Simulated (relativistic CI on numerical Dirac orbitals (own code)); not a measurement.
Calculated at this level of theory: Dirac-Coulomb-Breit CI, separate exchange-only KLI orbitals for each configuration, QED by a radiative potential, unscaled Slater integrals (own radial code, finite nucleus).

Configurations in the expansion (outside the closed core 1s2): 2s²2p⁶, 2s²2p⁵3s, 2s²2p⁵3p, 2s²2p⁵3d, 2s2p⁶3s, 2s2p⁶3p, 2s2p⁶3d, 2s²2p⁵4s, 2s²2p⁵4p, 2s²2p⁵4d, 2s²2p⁵4f, 2s²2p⁴3s², 2s²2p⁴3s3p, 2s²2p⁵5s, 2s²2p⁴3s3d, 2s²2p⁵5p, 2s²2p⁴3p², 2s²2p⁵5d, 2s²2p⁵5f, 2s²2p⁵5g, 2s2p⁶4s, 2s²2p⁴3p3d, 2s2p⁶4p, 2s2p⁵3s², 2s2p⁶4d, 2s²2p⁴3d², 2s2p⁶4f, 2s2p⁵3s3p, 2s2p⁵3s3d, 2s2p⁵3p², 2s2p⁶5s, 2s2p⁵3p3d, 2s2p⁶5p, 2s2p⁶5d, 2s2p⁶5f, 2s2p⁶5g. Levels of other configurations are missing.

At this charge energies of transitions that change n are usually good to better than 1 %, and those within a shell (Δn = 0) to a few per cent.

Outline of the computed level scheme of Th LXXXI. Lowest level of each configuration: 2s²2p⁶ ¹S0 at 0.0 eV; 2s²2p⁵3s ³P°2 at 12318.8 eV; 2s²2p⁵3p ³P1 at 12525.5 eV; 2s²2p⁵3d ³P°0 at 13708.3 eV; 2s2p⁶3s ³S1 at 16493.1 eV; 2s2p⁶3p ³P°1 at 16702.6 eV; 2s²2p⁵4s ¹P°1 at 17705.5 eV; 2s²2p⁵4p ³D2 at 17785.1 eV; 2s2p⁶3d ³D1 at 17895.8 eV.

Some strong electric-dipole decays among the lowest 45 levels: 2s²2p⁵3d ¹P°1 → 2s²2p⁶ ¹S0 (6.4e+15 s⁻¹); 2s²2p⁵3d ³D°1 → 2s²2p⁶ ¹S0 (4.0e+15 s⁻¹); 2s2p⁶3p ³P°1 → 2s²2p⁶ ¹S0 (1.2e+15 s⁻¹); 2s2p⁶3p ¹P°1 → 2s²2p⁶ ¹S0 (7.8e+14 s⁻¹); 2s²2p⁵3s ¹P°1 → 2s²2p⁶ ¹S0 (4.2e+14 s⁻¹); 2s²2p⁵3d ³P°1 → 2s²2p⁶ ¹S0 (3.6e+14 s⁻¹); 2s²2p⁵4s ¹P°1 → 2s²2p⁶ ¹S0 (2.7e+14 s⁻¹); 2s2p⁶3p ³P°2 → 2s²2p⁵3p ³D3 (2.0e+14 s⁻¹).

LS names give the leading component of a level, which can be under half, so a name can repeat, a term be missing and a line seem to break the LS rules.

Run time: the run behind this took 3.8 s (wall time) on one thread (processor not recorded).
